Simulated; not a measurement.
Species: As15Ga15H36 rod of 6 cages, charge 0, multiplicity 1, gas phase. Level: PBE-D3(BJ)/def2-SVP.  1 Ha = 27.2114 eV.

```json
[
 {"state (all at the geometry of the parent)": "parent, N electrons", "total energy (Ha)": "-62416.23695"},
 {"state (all at the geometry of the parent)": "N − 1 electrons", "total energy (Ha)": "-62416.00301"},
 {"state (all at the geometry of the parent)": "N + 1 electrons", "total energy (Ha)": "-62416.30034"}
]
```

The Kohn–Sham HOMO–LUMO gap of the parent is 1.84 eV, and the atom farthest from the centroid lies 9.2 Å from it.

Problem. Work out the vertical ionisation energy, the vertical electron affinity and the fundamental gap. Read what the fundamental gap exceeds the Kohn–Sham gap by as a charging energy e²/C, and give C and the radius of a conducting sphere of that capacitance.

Solution. IE = E(N − 1) − E(N) = 0.23394 Ha = 6.37 eV. EA = E(N) − E(N + 1) = 0.06339 Ha = 1.72 eV. Both are measured against an electron at rest far away. Fundamental gap IE − EA = 4.65 eV. The basis has no diffuse functions, which puts the anion too high, so the affinity is too small and the gap too large. Charging energy U = 4.65 − 1.84 = 2.81 eV. C = e²/U = 0.1602 aF·eV / 2.81 eV = 0.057 aF. A sphere has C = 4πε₀R, so R = 14.40 eV·Å / U = 5.1 Å, against 9.2 Å to the farthest nucleus. The reading is a model: it holds as far as a semilocal functional adds the electron as a classical charge, and a dielectric around the species lowers U.
